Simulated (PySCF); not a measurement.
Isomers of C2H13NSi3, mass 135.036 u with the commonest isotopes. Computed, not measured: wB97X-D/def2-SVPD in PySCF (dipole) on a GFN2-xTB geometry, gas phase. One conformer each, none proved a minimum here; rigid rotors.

**Question.** Order these by out-of-plane moment Σ m c² = (Ia + Ib − Ic)/2, smallest first.
A. `[CH3:1][NH:2][SiH2:3][CH:4]([SiH3:5])[SiH3:6]` with C1–N2–Si3–C4 177°, N2–Si3–C4–Si5 -179°
B. `[CH3:1][NH:2][SiH2:3][SiH2:4][CH2:5][SiH3:6]` with C1–N2–Si3–Si4 179°, N2–Si3–Si4–C5 -154°, Si3–Si4–C5–Si6 70°
C. `[CH3:1][SiH:2]([CH3:3])[N:4]([SiH3:5])[SiH3:6]` with C1–Si2–N4–Si5 177°
D. `[CH3:1][N:2]([CH3:3])[SiH2:4][SiH2:5][SiH3:6]` with C1–N2–Si4–Si5 -74°, N2–Si4–Si5–Si6 18°
E. `[CH3:1][Si@@:2]([NH2:3])([SiH3:4])[CH2:5][SiH3:6]` with C1–Si2–N3–H -170° and 52°, C1–Si2–C5–Si6 -61°
F. `[CH3:1][SiH2:2][N:3]([SiH3:4])[SiH2:5][CH3:6]` with C1–Si2–N3–Si4 -173°, Si2–N3–Si5–C6 177°

**Answer.** F (12.26 u·Å²), A (18.45 u·Å²), C (32.73 u·Å²), B (36.56 u·Å²), D (57.44 u·Å²), E (83.62 u·Å²).

**Question.** Order these by rotational constant C, largest first.
A. `[CH3:1][NH:2][SiH2:3][SiH2:4][CH2:5][SiH3:6]` with C1–N2–Si3–Si4 179°, N2–Si3–Si4–C5 -154°, Si3–Si4–C5–Si6 70°
B. `[CH3:1][SiH:2]([CH3:3])[N:4]([SiH3:5])[SiH3:6]` with C1–Si2–N4–Si5 177°
C. `[CH3:1][N:2]([CH3:3])[SiH2:4][SiH2:5][SiH3:6]` with C1–N2–Si4–Si5 -74°, N2–Si4–Si5–Si6 18°
D. `[CH3:1][Si@@:2]([NH2:3])([SiH3:4])[CH2:5][SiH3:6]` with C1–Si2–N3–H -170° and 52°, C1–Si2–C5–Si6 -61°
E. `[CH3:1][NH:2][SiH2:3][CH:4]([SiH3:5])[SiH3:6]` with C1–N2–Si3–C4 177°, N2–Si3–C4–Si5 -179°

**Answer.** B (973.9 MHz), D (952.4 MHz), C (886.8 MHz), E (768.2 MHz), A (643.5 MHz).

**Question.** Order these by rotational constant B, largest first.
A. `[CH3:1][NH:2][SiH2:3][CH:4]([SiH3:5])[SiH3:6]` with C1–N2–Si3–C4 177°, N2–Si3–C4–Si5 -179°
B. `[CH3:1][NH:2][SiH2:3][SiH2:4][CH2:5][SiH3:6]` with C1–N2–Si3–Si4 179°, N2–Si3–Si4–C5 -154°, Si3–Si4–C5–Si6 70°
C. `[CH3:1][Si@@:2]([NH2:3])([SiH3:4])[CH2:5][SiH3:6]` with C1–Si2–N3–H -170° and 52°, C1–Si2–C5–Si6 -61°
D. `[CH3:1][N:2]([CH3:3])[SiH2:4][SiH2:5][SiH3:6]` with C1–N2–Si4–Si5 -74°, N2–Si4–Si5–Si6 18°
E. `[CH3:1][SiH:2]([CH3:3])[N:4]([SiH3:5])[SiH3:6]` with C1–Si2–N4–Si5 177°
F. `[CH3:1][SiH2:2][N:3]([SiH3:4])[SiH2:5][CH3:6]` with C1–Si2–N3–Si4 -173°, Si2–N3–Si5–C6 177°

**Answer.** E (1517 MHz), F (1362 MHz), C (1174 MHz), D (1103 MHz), A (1005 MHz), B (707.8 MHz).

```csv
SMILES,point group,Ia (u·Å²),Ib (u·Å²),Ic (u·Å²),κ,μa (D),μb (D),μc (D)
CN(C)[SiH2][SiH2][SiH3],C1,226.67,458.13,569.92,-0.68,0.27,0.52,0.15
CN[SiH2]C([SiH3])[SiH3],C1,191.90,502.91,657.90,-0.75,1.15,0.11,1.14
C[SiH2]N([SiH3])[SiH2]C,near Cs,223.73,371.09,570.31,-0.31,0.32,0.57,0.07
C[SiH](C)N([SiH3])[SiH3],C1,251.12,333.24,518.90,0.04,0.65,0.11,0.37
CN[SiH2][SiH2]C[SiH3],C1,144.45,714.02,785.36,-0.95,0.71,0.69,0.06
C[Si@@](N)([SiH3])C[SiH3],C1,267.52,430.36,530.62,-0.53,0.83,0.93,0.58
```

Cost: 6 timed runs behind this (TDDFT wB97X-D/def2-SVPD; inputs of 19 atoms) needed 96 s to 3.9 min of wall time each (median 3 min), on one thread of various Arm Neoverse and Intel Xeon processors. The hosts were shared with other jobs.
